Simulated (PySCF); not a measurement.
## A computed series [M(ox)]+

Computed with PySCF 2.14.0, PBE0, def2-SVP on the ligands, density fitting, scalar-relativistic core potentials, no spin-orbit coupling, vacuum. Each member is relaxed from one template within its symmetry. Distances are means of the shortest metal–ligand contacts, charges and spins Mulliken's. lcecp potentials hold a fixed number of 4f electrons in the core, out of states, spins and gaps. Ligands: ox oxalate.

```tsv
metal	basis on the metal	point group	M–ox (Å)	charge on M (e)	strongest infrared band, degenerate modes summed (cm⁻¹)	unstable modes (below −25 cm⁻¹)
La	lcecp-1-SVP with ECP46	C2v	2.110	1.62	1973	0
Ce	lcecp-1-SVP with ECP47	C2v	2.094	1.61	1975	0
Sm	lcecp-1-SVP with ECP51	C2v	2.037	1.54	1980	0
Gd	lcecp-1-SVP with ECP53	C2v	2.014	1.54	1982	0
Dy	lcecp-1-SVP with ECP55	C2v	1.992	1.52	1985	0
Er	lcecp-1-SVP with ECP57	C2v	1.970	1.51	1987	0
Yb	lcecp-1-SVP with ECP59	C2v	1.951	1.51	1989	0
Bi	def2-SVP with ECP60	C2v	2.055	1.52	1200	0
```

Problem. A further member has point group C2v, M–ox (Å) 2.048, charge on M (e) 1.52, strongest infrared band, degenerate modes summed (cm⁻¹) 1980, unstable modes (below −25 cm⁻¹) 0. Which metal is it?

Solution. Nd, lcecp-1-SVP with ECP49. This is one of several that fit.

From La to Yb the M–ox distance shrinks by 0.16 Å, the lanthanide contraction.

One start shape was tried for each, so a minimum needn't be the lowest isomer.

Cost: 27 timed runs behind this (inputs of 7 atoms) took 16 s to 2.6 min of wall time each (median 37 s), on 2 threads of various Arm Neoverse processors. The hosts were shared, so the times are rough.
